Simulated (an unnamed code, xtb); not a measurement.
One start relaxed at several levels (xtb for GFN2-xTB, else the unnamed code in def2-TZVP with def2 ECPs; correlated levels with the program's default frozen cores; the unnamed code runs restricted): BI3, start shape: trigonal planar.

```xyz
4

B      0.0000     0.0000     0.0000
I     -0.1144     1.5951    -1.4641
I     -1.7258    -0.4740     1.2239
I      1.8403    -1.1211     0.2403
```
Charge 0, spin multiplicity 1.

MP2 started from a stationary point reached with PBE0-D3(BJ)/def2-TZVP with def2 ECPs. Bonds are judged by distance (1.2 times the sum of covalent radii, 1.32 for bridging hydrogen, 1.5 where pieces are held stiffly; atoms across a flat four-ring of two O, N, S or halogen bridges, and doubly bridged s-block atoms, are not joined).

| level | first stationary point | lowering from it (kcal/mol) | final structure | point group | B–I bonds (Å) | lowest mode (cm⁻¹) | rough cost (core-s, shared machine) |
|---|---|---|---|---|---|---|---|
| GFN2-xTB | minimum | 0.0 | same bonds, trigonal planar | D3h | 2.108 | 105 | - |
| PBE0-D3(BJ) | minimum | 0.0 | same bonds, trigonal planar | D3h | 2.111 | 102 | 60 |
| MP2 | minimum | 0.0 | same bonds, trigonal planar | D3h | ? | ? | 200 (from a pre-relaxed start) |

Question: Estimate the withheld MP2 entries.

Answer: 
- MP2, B–I bonds (Å): 2.097
- MP2, lowest mode (cm⁻¹): 106
